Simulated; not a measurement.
Results of a calculation; reference values are marked as such.
Species: Sg XV. Configuration: [Rn] 5f6 (the NIST ground configuration). Level of theory: Dirac Kohn-Sham, PBE, spin-unpolarised, spherical densities, finite nucleus; open shells fill j = l - 1/2 first; Fermi nuclear charge, rms radius 5.97 fm (estimated from 0.836 A^(1/3) + 0.57 fm) (a radial shooting solver on a logarithmic mesh with Libxc functionals).

Radial electron density D(r) = 4 pi r^2 rho(r):

| r (bohr) | D(r) (e/bohr) |
|---|---|
| 0.0009653 | 50.02 |
| 0.001277 | 67.31 |
| 0.00169 | 88.44 |
| 0.002254 | 113.5 |
| 0.002982 | 139.1 |
| 0.003977 | 162.9 |
| 0.005263 | 178.4 |
| 0.007019 | 181.7 |
| 0.009287 | 172.3 |
| 0.01229 | 158.7 |
| 0.01639 | 156.9 |
| 0.02169 | 177.6 |
| 0.02892 | 206.6 |
| 0.03827 | 208.6 |
| 0.05104 | 181.7 |
| 0.06753 | 180.3 |
| 0.08936 | 210.7 |
| 0.1192 | 191.0 |
| 0.1577 | 143.8 |
| 0.2103 | 158.7 |
| 0.2783 | 142.9 |
| 0.3712 | 78.09 |
| 0.4911 | 61.15 |
| 0.6498 | 48.91 |
| 0.8667 | 27.92 |
| 1.147 | 14.28 |
| 1.529 | 3.801 |
| 2.024 | 0.3560 |
| 2.699 | 0.006884 |

D(r) has 4 maxima, at r = 0.00648, 0.0337, 0.0960, 0.232 bohr, and minima at 0.0147, 0.0594, 0.167 bohr, inside which lie 2.18, 10.68, 30.15 electrons.

Timing: the calculation behind this took 0.24 s of wall time on one thread (processor not recorded).
